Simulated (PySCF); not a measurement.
**Dipole response of Rn⁺ (radon, charge +1)**

[Xe] 4f14 5d10 6s2 6p5, 2P determinant. Computed with PySCF 2.14 in aug-cc-pVQZ-PP with one added diffuse shell each of s, p, d, f, g type with ECP60MDF (8s8p6d4f3g, 117 functions), with a scalar-relativistic core potential. Coupled (time-dependent) response in atomic units; α is the mean over directions.

| method | mean α (bohr³) | α xx, yy, zz | C₆ (like pair) | S(−4) |
| --- | --- | --- | --- | --- |
| UHF | 21.61 | 20.47, 22.18, 22.18 | 217.0 | 70.29 |
| PBE | 22.59 | 21.18, 23.29, 23.29 | 228.5 | 80.97 |

S(−4) is the Cauchy moment in α(ω) = α(0) + S(−4) ω² + …

Spin-orbit coupling is absent.

α(iu) at PBE:

| u (hartree) | α(iu) (bohr³) |
| --- | --- |
| 0 | 22.59 |
| 0.0500 | 22.39 |
| 0.100 | 21.81 |
| 0.200 | 19.84 |
| 0.300 | 17.35 |
| 0.500 | 12.71 |
| 0.750 | 8.723 |
| 1.00 | 6.300 |
| 1.50 | 3.789 |
| 2.00 | 2.590 |
| 3.00 | 1.476 |
| 5.00 | 0.6772 |

A single London oscillator, α(iu) = α/(1 + u²/ω²), gives C₆ = (3/4) ω α². Matching the computed C₆ needs ω = 4 × 228.5 / (3 × 22.59²) = 0.597 hartree.

For an ion, C₆ is the dispersion term alone; charge-induced terms of lower order in 1/R come first.

The components differ because the open shell of this determinant is not spherical; for a pure term their mean is the scalar polarisability.

Energies and moments cover only the electrons outside the core potential. Spin-orbit coupling, absent here, splits the open shell strongly.
